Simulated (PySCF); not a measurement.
B3LYP has the VWN-RPA correlation part, as in Gaussian. 

Method: B3LYP-D3(BJ)/def2-TZVP in PySCF.

```python
import json, numpy as np
from pyscf import gto, dft
from fastk import lowrank_exchange
atoms = """
O     -0.969461    -0.494388    -0.717118
C     -0.172616     0.463828    -0.070948
S      1.110380    -0.229978     1.034236
H     -1.326353    -1.095268    -0.051741
H      0.296419     1.056567    -0.851945
H     -0.753654     1.126415     0.577856
H      1.819861    -0.841458     0.070712
"""
def scf(charge, spin, dm0=None):
    mol = gto.M(atom=atoms, basis='def2-tzvp', ecp={}, charge=charge, spin=spin, verbose=4, max_memory=3780)
    mf = dft.KS(mol, xc='b3lyp').density_fit(auxbasis="def2-universal-jkfit")
    mf.disp = 'd3bj'
    mf.grids.level = 3
    mf.conv_tol = 1e-8
    mf.max_cycle = 60
    mf.kernel(dm0)
    if not mf.converged:
        mf = mf.newton().run(mf.mo_coeff, mf.mo_occ).undo_soscf()
    return mf
mf = scf(0, 0)
lowrank_exchange(mf)  # same exchange matrices as the stock routine, built faster for response steps
e, occ = np.ravel(mf.mo_energy), np.ravel(mf.mo_occ)
ev = 27.211386245988
occupied, empty = np.sort(e[occ > 0]) * ev, np.sort(e[occ == 0]) * ev
print("highest occupied levels (eV):", np.round(occupied[-6:], 3))
print("lowest empty levels (eV):", np.round(empty[:6], 3))
res = dict(converged=bool(mf.converged), energy=mf.e_tot, dispersion=float(mf.get_dispersion()) if mf.do_disp() else 0.0, nlc=bool(mf.do_nlc()), nao=mf.mol.nao, cycles=mf.cycles,
           occupied=occupied[-8:].tolist(), empty=empty[:8].tolist(), dipole=mf.dip_moment().tolist(), s2=float(mf.spin_square()[0]),
           mulliken=mf.mulliken_pop(verbose=3)[1].tolist(), meta_lowdin=mf.mulliken_meta(verbose=3)[1].tolist())
mf.grids = dft.gen_grid.Grids(mf.mol).set(level=1).build()  # coarser grid for the response steps
for singlet, n in ((True, 6), (False, 3)):
    td = mf.TDA(); td.singlet = singlet; td.nstates = n; td.conv_tol = 1e-4; td.kernel(); td.analyze(verbose=3)
    res["singlets" if singlet else "triplets"] = dict(e=(td.e * ev).tolist(), converged=np.ravel(td.converged).tolist(), f=td.oscillator_strength().tolist() if singlet else None)
dm = mf.make_rdm1()
res["vertical"] = []
for charge, spin in [(1, 1)]:
    ion = scf(charge, spin, np.array([dm / 2, dm / 2]) if dm.ndim == 2 else dm.sum(0))
    res["vertical"].append(dict(charge=charge, spin=spin, energy=ion.e_tot, converged=bool(ion.converged), s2=float(ion.spin_square()[0]), homo=float(np.ravel(ion.mo_energy)[np.ravel(ion.mo_occ) > 0].max() * ev)))
json.dump(res, open("result.json", "w"))
```

Output (fastk is a local helper that only speeds up exchange builds; the second block of atomic charges is the meta-Löwdin one):

```
nuclear repulsion = 107.072493701659
number of shells = 51
number of NR pGTOs = 187
number of NR cGTOs = 123
basis = def2-tzvp
ecp = {}

******** <class 'pyscf.df.df_jk.DFRKS'> ********
method = DFRKS
initial guess = minao
damping factor = 0
level_shift factor = 0
DIIS = <class 'pyscf.scf.diis.CDIIS'>
diis_start_cycle = 1
diis_space = 8
diis_damp = 0
SCF conv_tol = 1e-08
SCF conv_tol_grad = None
SCF max_cycles = 60
direct_scf = False
XC library pyscf.dft.libxc version 7.1.2
    S. Lehtola, C. Steigemann, M. J. T. Oliveira, and M. A. L. Marques,  SoftwareX 7, 1–5 (2018)
XC functionals = b3lyp
    P. J. Stephens, F. J. Devlin, C. F. Chabalowski, and M. J. Frisch,  J. Phys. Chem. 98, 11623 (1994)
radial grids:
    Treutler-Ahlrichs [JCP 102, 346 (1995); DOI:10.1063/1.469408] (M4) radial grids

becke partition: Becke, JCP 88, 2547 (1988); DOI:10.1063/1.454033
grids dens level: 3
symmetrized grids: False
small_rho_cutoff = 0
Initial guess from minao.
tot grids = 86312
******** <class 'pyscf.df.df.DF'> ********
auxbasis = def2-universal-jkfit
Calc dispersion correction with DFTD3.
Parameters: xc=b3lyp, version=d3bj, atm=False
init E= -514.158611747612
  HOMO = -0.287224170837597  LUMO = -0.0385369447753536  gap/eV = 6.76712
cycle= 1 E= -513.931008635583  delta_E= 0.228  |g|= 0.65  |ddm|= 1.83
  HOMO = -0.163698657205735  LUMO = 0.00896921814997981  gap/eV = 4.69853
cycle= 2 E= -513.806263250095  delta_E= 0.125  |g|= 1.06  |ddm|= 1.08
  HOMO = -0.244747015286002  LUMO = 0.0050917622283266  gap/eV = 6.79846
cycle= 3 E= -514.004890514495  delta_E= -0.199  |g|= 0.0824  |ddm|= 0.723
  HOMO = -0.261522147555903  LUMO = -0.00187002709219767  gap/eV = 7.06549
cycle= 4 E= -514.00636115355  delta_E= -0.00147  |g|= 0.035  |ddm|= 0.105
  HOMO = -0.256507104838862  LUMO = 0.000560890819594547  gap/eV = 6.99518
cycle= 5 E= -514.006631038935  delta_E= -0.00027  |g|= 0.00629  |ddm|= 0.0336
  HOMO = -0.256499367492309  LUMO = 0.000767177516659236  gap/eV = 7.00058
cycle= 6 E= -514.00663705517  delta_E= -6.02e-06  |g|= 0.00315  |ddm|= 0.00545
  HOMO = -0.256548734441033  LUMO = 0.000691606098010961  gap/eV = 6.99987
cycle= 7 E= -514.006639454686  delta_E= -2.4e-06  |g|= 0.000442  |ddm|= 0.00221
  HOMO = -0.25652011138884  LUMO = 0.000706251433427554  gap/eV = 6.99949
cycle= 8 E= -514.006639503747  delta_E= -4.91e-08  |g|= 0.000128  |ddm|= 0.000451
  HOMO = -0.256522379861266  LUMO = 0.000704971769525894  gap/eV = 6.99951
cycle= 9 E= -514.006639508537  delta_E= -4.79e-09  |g|= 2.3e-05  |ddm|= 0.000124
  HOMO = -0.256527809692162  LUMO = 0.000702924330411914  gap/eV = 6.99960
Extra cycle  E= -514.00663950851  delta_E= 2.69e-11  |g|= 2.7e-05  |ddm|= 4.2e-05
converged SCF energy = -514.00663950851
highest occupied levels (eV): [-12.643 -11.899 -10.885  -9.176  -8.121  -6.98 ]
lowest empty levels (eV): [0.019 1.019 1.195 2.212 2.557 3.388]
Calc dispersion correction with DFTD3.
Parameters: xc=b3lyp, version=d3bj, atm=False
Dipole moment(X, Y, Z, Debye): -0.29082,  0.10990,  0.21958
 ** Mulliken atomic charges  **
charge of    0O =     -0.42998
charge of    1C =     -0.02598
charge of    2S =     -0.20827
charge of    3H =      0.29937
charge of    4H =      0.12879
charge of    5H =      0.10758
charge of    6H =      0.12848
 ** Mulliken atomic charges  **
charge of    0O =     -0.52443
charge of    1C =     -0.04480
charge of    2S =     -0.10229
charge of    3H =      0.33733
charge of    4H =      0.13263
charge of    5H =      0.11213
charge of    6H =      0.08943
tot grids = 26568

******** <class 'pyscf.tdscf.rks.TDA'> for <class 'pyscf.df.df_jk.DFRKS'> ********
nstates = 6 singlet
deg_eia_thresh = 1.000e-03
wfnsym = None
conv_tol = 0.0001
eigh lindep = 1e-12
eigh level_shift = 0
eigh max_cycle = 100

Excitation energies (eV)
[5.63937842 6.91071849 7.00560101 7.31188228 7.88536869 8.1382759 ]

** Singlet excitation energies and oscillator strengths **
Excited State   1:      5.63938 eV    219.85 nm  f=0.0052
Excited State   2:      6.91072 eV    179.41 nm  f=0.0078
Excited State   3:      7.00560 eV    176.98 nm  f=0.0098
Excited State   4:      7.31188 eV    169.57 nm  f=0.0680
Excited State   5:      7.88537 eV    157.23 nm  f=0.0045
Excited State   6:      8.13828 eV    152.35 nm  f=0.0139

******** <class 'pyscf.tdscf.rks.TDA'> for <class 'pyscf.df.df_jk.DFRKS'> ********
nstates = 3 triplet
deg_eia_thresh = 1.000e-03
wfnsym = None
conv_tol = 0.0001
eigh lindep = 1e-12
eigh level_shift = 0
eigh max_cycle = 100

Excitation energies (eV)
[5.1502678  6.18073818 6.52098268]

** Triplet excitation energies and oscillator strengths **
Excited State   1:      5.15027 eV    240.73 nm  f=0.0000
Excited State   2:      6.18074 eV    200.60 nm  f=0.0000
Excited State   3:      6.52098 eV    190.13 nm  f=0.0000

nuclear repulsion = 107.072493701659
number of shells = 51
number of NR pGTOs = 187
number of NR cGTOs = 123
basis = def2-tzvp
ecp = {}

******** <class 'pyscf.df.df_jk.DFUKS'> ********
method = DFUKS
initial guess = minao
damping factor = 0
level_shift factor = 0
DIIS = <class 'pyscf.scf.diis.CDIIS'>
diis_start_cycle = 1
diis_space = 8
diis_damp = 0
SCF conv_tol = 1e-08
SCF conv_tol_grad = None
SCF max_cycles = 60
direct_scf = False
number electrons alpha = 17  beta = 16
XC library pyscf.dft.libxc version 7.1.2
    S. Lehtola, C. Steigemann, M. J. T. Oliveira, and M. A. L. Marques,  SoftwareX 7, 1–5 (2018)
XC functionals = b3lyp
    P. J. Stephens, F. J. Devlin, C. F. Chabalowski, and M. J. Frisch,  J. Phys. Chem. 98, 11623 (1994)
radial grids:
    Treutler-Ahlrichs [JCP 102, 346 (1995); DOI:10.1063/1.469408] (M4) radial grids

becke partition: Becke, JCP 88, 2547 (1988); DOI:10.1063/1.454033
grids dens level: 3
symmetrized grids: False
small_rho_cutoff = 0
tot grids = 86312
******** <class 'pyscf.df.df.DF'> ********
auxbasis = def2-universal-jkfit
Calc dispersion correction with DFTD3.
Parameters: xc=b3lyp, version=d3bj, atm=False
init E= -514.00663950851
  alpha nocc = 17  HOMO = -0.256522962306581  LUMO = 0.000704856796143651
  beta  nocc = 16  HOMO = -0.298456725763115  LUMO = -0.256522962306579

WARN: HOMO -0.256522962306581 >= LUMO -0.256522962306579

cycle= 1 E= -513.604576717067  delta_E= 0.402  |g|= 0.249  |ddm|= 0.563
  alpha nocc = 17  HOMO = -0.550658915184016  LUMO = -0.309835640726483
  beta  nocc = 16  HOMO = -0.571768739887333  LUMO = -0.526547686131828
  HOMO = -0.550658915184  LUMO = -0.526547686132  gap/eV = 0.65610
cycle= 2 E= -513.483648145589  delta_E= 0.121  |g|= 0.542  |ddm|= 0.785
  alpha nocc = 17  HOMO = -0.593748966269853  LUMO = -0.258382296923763
  beta  nocc = 16  HOMO = -0.57521477142535  LUMO = -0.490718529652455
  HOMO = -0.575214771425  LUMO = -0.490718529652  gap/eV = 2.29926
cycle= 3 E= -513.627286899041  delta_E= -0.144  |g|= 0.249  |ddm|= 0.577
  alpha nocc = 17  HOMO = -0.560043306832003  LUMO = -0.24555432573451
  beta  nocc = 16  HOMO = -0.53459130198199  LUMO = -0.466314033685386
  HOMO = -0.534591301982  LUMO = -0.466314033685  gap/eV = 1.85792
cycle= 4 E= -513.65049299716  delta_E= -0.0232  |g|= 0.0211  |ddm|= 0.138
  alpha nocc = 17  HOMO = -0.551039820955538  LUMO = -0.241264540881929
  beta  nocc = 16  HOMO = -0.531477223415173  LUMO = -0.454650626874283
  HOMO = -0.531477223415  LUMO = -0.454650626874  gap/eV = 2.09056
cycle= 5 E= -513.650712066024  delta_E= -0.000219  |g|= 0.0159  |ddm|= 0.0277
  alpha nocc = 17  HOMO = -0.551963717497464  LUMO = -0.24193738972604
  beta  nocc = 16  HOMO = -0.53296579572239  LUMO = -0.453835654668922
  HOMO = -0.532965795722  LUMO = -0.453835654669  gap/eV = 2.15324
cycle= 6 E= -513.650839571156  delta_E= -0.000128  |g|= 0.00511  |ddm|= 0.0126
  alpha nocc = 17  HOMO = -0.551985014027628  LUMO = -0.242217740967043
  beta  nocc = 16  HOMO = -0.533619928465072  LUMO = -0.453732638560084
  HOMO = -0.533619928465  LUMO = -0.45373263856  gap/eV = 2.17384
cycle= 7 E= -513.650860482192  delta_E= -2.09e-05  |g|= 0.00228  |ddm|= 0.00644
  alpha nocc = 17  HOMO = -0.551596570203468  LUMO = -0.242454861657642
  beta  nocc = 16  HOMO = -0.533673515109129  LUMO = -0.453772133213555
  HOMO = -0.533673515109  LUMO = -0.453772133214  gap/eV = 2.17423
cycle= 8 E= -513.650864711769  delta_E= -4.23e-06  |g|= 0.00109  |ddm|= 0.00311
  alpha nocc = 17  HOMO = -0.551301338572395  LUMO = -0.242534852933716
  beta  nocc = 16  HOMO = -0.533691836683531  LUMO = -0.45378533599235
  HOMO = -0.533691836684  LUMO = -0.453785335992  gap/eV = 2.17437
cycle= 9 E= -513.650865705226  delta_E= -9.93e-07  |g|= 0.000439  |ddm|= 0.00157
  alpha nocc = 17  HOMO = -0.55117343589936  LUMO = -0.242556672089677
  beta  nocc = 16  HOMO = -0.533737747777039  LUMO = -0.453790060815685
  HOMO = -0.533737747777  LUMO = -0.453790060816  gap/eV = 2.17549
cycle= 10 E= -513.650865883237  delta_E= -1.78e-07  |g|= 0.000215  |ddm|= 0.000834
  alpha nocc = 17  HOMO = -0.551094150295362  LUMO = -0.24258898231556
  beta  nocc = 16  HOMO = -0.533752514666936  LUMO = -0.453813083349338
  HOMO = -0.533752514667  LUMO = -0.453813083349  gap/eV = 2.17526
cycle= 11 E= -513.650865919975  delta_E= -3.67e-08  |g|= 5.41e-05  |ddm|= 0.000405
  alpha nocc = 17  HOMO = -0.551075571278839  LUMO = -0.242588981404573
  beta  nocc = 16  HOMO = -0.53374366296341  LUMO = -0.453808271778399
  HOMO = -0.533743662963  LUMO = -0.453808271778  gap/eV = 2.17515
cycle= 12 E= -513.650865923934  delta_E= -3.96e-09  |g|= 3.85e-05  |ddm|= 0.000117
  alpha nocc = 17  HOMO = -0.551053188422409  LUMO = -0.242595595684023
  beta  nocc = 16  HOMO = -0.533732565918676  LUMO = -0.453810813593179
  HOMO = -0.533732565919  LUMO = -0.453810813593  gap/eV = 2.17478
Extra cycle  E= -513.65086592298  delta_E= 9.55e-10  |g|= 6.96e-05  |ddm|= 7.3e-05
converged SCF energy = -513.65086592298  <S^2> = 0.7555247  2S+1 = 2.0055171
```

Cost: about 50 core-seconds (a rough figure).
